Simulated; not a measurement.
Task: Isoelectronic series with 71 electrons, each ion in its NIST ground configuration. Method: Dirac Kohn-Sham, BLYP, spin-unpolarised, spherical densities, finite nucleus; open shells are shared between the two j in proportion to 2j + 1; Fermi nuclear charge, rms radius of each element as measured or else 0.836 A^(1/3) + 0.57 fm; computed with a radial shooting solver on a logarithmic mesh with Libxc functionals. Total energies (hartree) and mean radii <r> (bohr) (* marks an orbital that is empty in some or all of the ions):

| ion | configuration | E (hartree) | 5d5/2 | 5d3/2 | 6s1/2* | 4f7/2 |
|---|---|---|---|---|---|---|
| Lu | [Xe] 4f14 5d1 6s2 | -14580.1104 | 3.015 | 2.830 | 3.638 | 0.7334 |
| Os5+ | [Xe] 4f14 5d3 | -17274.0285 | 1.499 | 1.465 | 2.226 | 0.5577 |
| Tl10+ | [Xe] 4f14 5d3 | -20256.2596 | 1.136 | 1.113 | 1.684 | 0.4659 |
| Rn15+ | [Xe] 4f14 5d3 | -23540.8963 | 0.9392 | 0.9197 | 1.380 | 0.4046 |
| Cm25+ | [Xe] 4f14 5d3 | -31101.8596 | 0.7128 | 0.6963 | 1.025 | 0.3243 |
| Md30+ | [Xe] 4f14 5d3 | -35433.7044 | 0.6391 | 0.6232 | 0.9081 | 0.2959 |
| Sg35+ | [Xe] 4f14 5d3 | -40183.5983 | 0.5800 | 0.5645 | 0.8136 | 0.2724 |

Estimate the row of Pa20+ ([Xe] 4f14 5d3).

Result: E (hartree) -27148.1788; 5d5/2 0.8084; 5d3/2 0.7908; 6s1/2* 1.175; 4f7/2 0.3595.

Timing: 8 timed runs behind this needed 0.18 to 0.23 s of wall time each (median 0.19 s), on one thread (processor not recorded).
